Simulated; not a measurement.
Results of a calculation; reference values are marked as such.
Problem. Ionisation of the radium ion Ra3+, [Hg] 6p5, to Ra4+, [Hg] 6p4, under several functionals. Dirac Kohn-Sham, spin-unpolarised, spherical densities, point nucleus; open shells fill j = l - 1/2 first; a radial shooting solver on a logarithmic mesh with Libxc functionals. Known Delta-SCF values: exchange-only LDA 41.248 eV; AM05 42.476 eV; OLYP 42.419 eV. What does XLYP give, and what is its highest occupied eigenvalue?

Solution. 42.297 eV by Delta-SCF; the 6p3/2 eigenvalue is -37.019 eV. NIST: 41 eV (theoretical).

Beside tabulated values, note that spin-unpolarised runs miss the spin-polarisation part of the exchange energy of open shells.

Cost: 18 timed runs behind this took 0.24 to 0.26 s of wall time each (median 0.25 s), on one thread (processor not recorded).
